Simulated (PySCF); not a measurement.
Contact densities in `[CH3][Sn]([CH3])([CH3])[c]1ccccn1`, C₈H₁₃NSn

Molfile (atoms numbered from 1):
```
C8H13NSn
     RDKit          3D

 23 23  0  0  0  0  0  0  0  0999 V2000
   -2.1561   -1.3837   -1.1933 C   0  0  0  0  0  0  0  0  0  0  0  0
   -1.2995    0.1588    0.0361 Sn  0  0  0  0  0  4  0  0  0  0  0  0
   -1.9226   -0.0953    2.0790 C   0  0  0  0  0  0  0  0  0  0  0  0
   -1.7922    2.1294   -0.6903 C   0  0  0  0  0  0  0  0  0  0  0  0
    0.8453   -0.1133   -0.0228 C   0  0  0  0  0  0  0  0  0  0  0  0
    1.7679    0.8647   -0.4151 C   0  0  0  0  0  0  0  0  0  0  0  0
    3.1278    0.5612   -0.4071 C   0  0  0  0  0  0  0  0  0  0  0  0
    3.5238   -0.7120   -0.0070 C   0  0  0  0  0  0  0  0  0  0  0  0
    2.5358   -1.6232    0.3668 C   0  0  0  0  0  0  0  0  0  0  0  0
    1.2365   -1.3381    0.3604 N   0  0  0  0  0  0  0  0  0  0  0  0
   -1.6174   -2.3212   -0.9931 H   0  0  0  0  0  0  0  0  0  0  0  0
   -2.0518   -1.1347   -2.2589 H   0  0  0  0  0  0  0  0  0  0  0  0
   -3.2214   -1.5245   -0.9615 H   0  0  0  0  0  0  0  0  0  0  0  0
   -3.0187   -0.0615    2.1592 H   0  0  0  0  0  0  0  0  0  0  0  0
   -1.4947    0.6949    2.7123 H   0  0  0  0  0  0  0  0  0  0  0  0
   -1.5661   -1.0701    2.4412 H   0  0  0  0  0  0  0  0  0  0  0  0
   -1.3832    2.9006   -0.0212 H   0  0  0  0  0  0  0  0  0  0  0  0
   -2.8837    2.2541   -0.7390 H   0  0  0  0  0  0  0  0  0  0  0  0
   -1.3798    2.2812   -1.6987 H   0  0  0  0  0  0  0  0  0  0  0  0
    1.4221    1.8551   -0.7236 H   0  0  0  0  0  0  0  0  0  0  0  0
    3.8687    1.3070   -0.7085 H   0  0  0  0  0  0  0  0  0  0  0  0
    4.5775   -0.9986    0.0168 H   0  0  0  0  0  0  0  0  0  0  0  0
    2.8116   -2.6351    0.6871 H   0  0  0  0  0  0  0  0  0  0  0  0
  1  2  1  0
  2  3  1  0
  2  4  1  0
  2  5  1  0
  5  6  2  0
  6  7  1  0
  7  8  2  0
  8  9  1  0
  9 10  2  0
 10  5  1  0
  1 11  1  0
  1 12  1  0
  1 13  1  0
  3 14  1  0
  3 15  1  0
  3 16  1  0
  4 17  1  0
  4 18  1  0
  4 19  1  0
  6 20  1  0
  7 21  1  0
  8 22  1  0
  9 23  1  0
M  END
```

Level of theory for the densities at the nuclei: PBE/pcSseg-1 (x2c-TZVPall-2c with s functions decontracted on Sn), spin–orbit X2C-1e with SNSO screening, gas phase, Gaussian nuclear model, structure from PBE0-D3(BJ)/def2-SVP (PySCF integrals, density fitting).

The absolute density hangs on the tight functions of the basis by several per cent; differences between compounds at one level are what counts.

**Question.** Mössbauer isomer shifts follow the change of the electron density at the nucleus. How does it differ from a standard at the same level?

**Answer.** Sn2: +0.3 bohr⁻³ against SnMe4, on a total of 173409 (Mulliken charge +0.70; without picture change the total would be 2.06 times as large).

Run time: the PySCF run behind this (23 atoms in its input) took 8.6 min of wall time on one thread of Intel Xeon Platinum 8259CL, with a peak memory of 1.7 GiB. The host was shared with other jobs.
